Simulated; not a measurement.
Program: an electronic-structure code. Geometries: PBE0-D4/def2-TZVP. ΔE: electronic, gas phase. CCSD(T)/CBS is the MP2 limit (def2-TZVPP, def2-QZVPP) plus CCSD(T) − MP2 in def2-TZVPP, frozen cores. Functionals use def2-TZVPP. B3LYP here is the variant with VWN-RPA as its local correlation; programs differ in this. Elements past krypton have def2 core potentials. For Sn outer-core shells are correlated without core-valence functions, which leaves a few kJ/mol of doubt a bond. Each species was taken in one conformer, which may not be the lowest.

Consider the cleavage of the Si–Sn bond: `[CH3][SnH]([CH3])[SiH3]` + `OB(O)O[SiH3]` → `OB(O[SiH3])O[SiH3]` + `[CH3][SnH2][CH3]`.

Is it downhill or uphill in electronic energy at CCSD(T)/CBS, and by how much? (Best estimate.)

The calculation gave: Downhill: ΔE = -0.48 eV.

What do these levels give: PBE0-D4, ωB97X-V, r2SCAN, B3LYP, HF/def2-QZVPP, SCS-MP2/def2-QZVPP? (Best estimate.)

The program gave: PBE0-D4 -0.37, ωB97X-V -0.52, r2SCAN -0.46, B3LYP -0.50, HF/def2-QZVPP -0.76, SCS-MP2/def2-QZVPP -0.57 eV.

Largest T1 diagnostic among the species: 0.012.

The D4 term adds −0.04 eV with B3LYP and −0.02 eV with PBE0; it sums over pairs of atoms, weighted by their polarisabilities, and B3LYP, whose exchange is more repulsive, gets the larger term. In def2-TZVPP, CCSD(T) changes the Hartree–Fock value by +0.23 eV (the triples alone add +0.03 eV) and MP2 changes it by +0.23 eV.

Wall times of runs on species here (10 to 14 atoms): PBE0-D4/def2-TZVPP single point (4 runs), 1.1 to 4.2 s each on 2 to 4 threads, plus one NVIDIA H100 GPU for 2 of the runs; PBE0-D4/def2-TZVP vibrational analysis (2 runs), 62 s to 1.9 min each on 4 threads. They ran on various AMD EPYC, Arm Neoverse and Intel Xeon processors. The hosts and some GPUs were shared, so the times are rough. The program was a development build.
